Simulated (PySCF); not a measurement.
## A survey of 29Si NMR shifts

- geometry from GFN2-xTB
- GIAO PBE0/pcSseg-1 shieldings
- program: PySCF
- isolated molecule, one averaged value for each set of equivalent atoms, no relativistic terms, single conformer

Shieldings were converted by a linear fit to measured shifts: 29Si: δ = 279.94 − 0.822σ (rms 8.9 ppm, 72 shifts, 25.8 ppm with the 6 outliers that the fit left out vs TMS, solution or neat liquid). A few per cent of atoms miss by over 2 rms, more outside the fitted compound classes.

Problem. Give the 29Si shifts of `C[P@@]1(=O)CCC[C@@H]1[SiH3]`, `CO[SiH]1CCPCC1`.

Solution. 
```csv
compound,environment,δ (ppm)
C[P@@]1(=O)CCC[C@@H]1[SiH3],"silicon bonded to C, 3 H",-69.1
CO[SiH]1CCPCC1,"silicon bonded to 2 C, O, H, in a 6-membered ring",-16.2
```

Problem. Match the shifts -19.8, -32.0, -50.0, -72.7 ppm to `C=CC[P@@](C)(=O)C[SiH3]`, `CC/C=C/CO[SiH2]P`, `O=C1C=C(F)[SiH2]C1`, `CCN[SiH2]CC`.

Solution. -19.8: CC/C=C/CO[SiH2]P (silicon bonded to O, P, 2 H); -32.0: CCN[SiH2]CC (silicon bonded to C, N, 2 H); -50.0: O=C1C=C(F)[SiH2]C1 (silicon bonded to 2 C, 2 H, in a 5-membered ring); -72.7: C=CC[P@@](C)(=O)C[SiH3] (silicon bonded to C, 3 H).

Run times: 6 timed runs behind this (PBE0/pcSseg-1 NMR shielding; inputs of 12 to 21 atoms) took 17 s to 1.9 min of wall time each (median 47 s), on one thread of various Arm Neoverse and Intel Xeon processors (where recorded). Some hosts were shared with other jobs.
